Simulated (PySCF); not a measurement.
HO₃S (SMILES O=[S](=O)O), doublet, geometry from GFN2-xTB.

PySCF was given this input:
```python
from pyscf import gto, scf, mp

mol = gto.Mole()
mol.atom = '''
    O    -0.351619    1.375810    0.164177
    S    -0.155350    0.005585   -0.270455
    O    -1.001187   -1.031555    0.259665
    O     1.412122   -0.399306    0.098874
    H     2.011082    0.351045    0.145551
'''
mol.basis = 'def2-svp'
mol.charge = 0
mol.spin = 1
mol.verbose = 3
mol.build()

mf = scf.UHF(mol)
mf.kernel()

pt = mp.MP2(mf)
pt.kernel()
print('E(MP2) = %.10f' % pt.e_tot)
```

### Question
What does this run give for the MP2 correlation energy, total energy, number of basis functions, SCF-reference Mulliken (on the basis functions themselves) charges in atom order, SCF-reference <S^2>, SCF-reference HOMO energy?

### Answer

```
Quantity                                                                                                                   Value
--------------------------------------------------------------------------------  ----------------------------------------------
MP2 correlation energy                                                                                                -0.7065 Eh
total energy                                                                                                        -622.9622 Eh
number of basis functions                                                                                                     65
SCF-reference Mulliken (on the basis functions themselves) charges in atom order  O1 -0.56, S2 1.32, O3 -0.52, O4 -0.49, H5 0.25
SCF-reference <S^2>                                                                                                        0.781
SCF-reference HOMO energy                                                                                              -12.80 eV
```

These values belong to the state on which the SCF converged, which isn't shown to be the lowest.
